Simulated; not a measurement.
The numbers below are computed, except where a source is named.
Es II, configuration [Hg] 5f(up 5.5, down 5.5) 7s2 6p(up 3, down 2) (fractional occupations, a model configuration). Code: a radial shooting solver on a logarithmic mesh with Libxc functionals. Model: scalar-relativistic Kohn-Sham, PBE, spin-polarised, spherical densities, point nucleus.

Radial electron density D(r) = 4 pi r^2 rho(r):

```
   r/bohr * D(r) (the largest magnitude, 199, reaches the edge; | marks zero)
0.0005966 |    *
 0.000815 |      *
 0.001122 |          *
 0.001533 |              *
 0.002112 |                    *
 0.002885 |                          *
 0.003973 |                                 *
 0.005428 |                                      *
 0.007474 |                                        *
  0.01021 |                                      *
  0.01406 |                                  *
  0.01937 |                                    *
  0.02646 |                                              *
  0.03643 |                                                      *
  0.04977 |                                                 *
  0.06854 |                                           *
  0.09364 |                                                   *
    0.129 |                                                *
   0.1762 |                                  *
   0.2426 |                                      *
   0.3315 |                              *
   0.4565 |              *
   0.6236 |             *
   0.8588 |        *
    1.173 |    *
    1.616 | *
    2.207 |*
     3.04 *
    4.153 *
    5.719 *
    7.813 *
```

D(r) has 4 maxima, at r = 0.00730, 0.0379, 0.107, 0.259 bohr, and minima at 0.0154, 0.0669, 0.186 bohr, inside which lie 1.82, 10.71, 30.16 electrons.

Timing: the run behind this needed 0.56 s of wall time on one thread (processor not recorded).
